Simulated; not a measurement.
Values are calculated unless marked as measured or tabulated.
Co2+, configuration [Ar] 3d7 (the NIST ground configuration). Level of theory: Dirac Kohn-Sham, PBEsol, spin-unpolarised, spherical densities, finite nucleus; open shells fill j = l - 1/2 first; Fermi nuclear charge, rms radius 3.7875 fm (a radial shooting solver on a logarithmic mesh with Libxc functionals).

Radial electron density D(r) = 4 pi r^2 rho(r):

| r (bohr) | D(r) (e/bohr) |
|---|---|
| 0.004343 | 2.754 |
| 0.005566 | 4.192 |
| 0.007075 | 6.187 |
| 0.008995 | 8.931 |
| 0.01153 | 12.67 |
| 0.01465 | 17.16 |
| 0.01863 | 22.21 |
| 0.02387 | 27.33 |
| 0.03035 | 31.16 |
| 0.03858 | 32.74 |
| 0.04943 | 31.44 |
| 0.06284 | 28.27 |
| 0.07989 | 25.77 |
| 0.1024 | 26.88 |
| 0.1301 | 31.74 |
| 0.1654 | 36.24 |
| 0.212 | 34.63 |
| 0.2695 | 26.13 |
| 0.3454 | 16.95 |
| 0.4391 | 14.61 |
| 0.5582 | 17.37 |
| 0.7153 | 18.22 |
| 0.9093 | 14.07 |
| 1.156 | 8.116 |
| 1.481 | 3.580 |
| 1.883 | 1.354 |
| 2.394 | 0.4310 |
| 3.068 | 0.09998 |
| 3.9 | 0.01577 |

D(r) has 3 maxima, at r = 0.0392, 0.179, 0.660 bohr, and minima at 0.0852, 0.418 bohr, inside which lie 2.11, 10.73 electrons.

Cost: the calculation behind this needed 0.09 s (wall time) on one thread (processor not recorded).
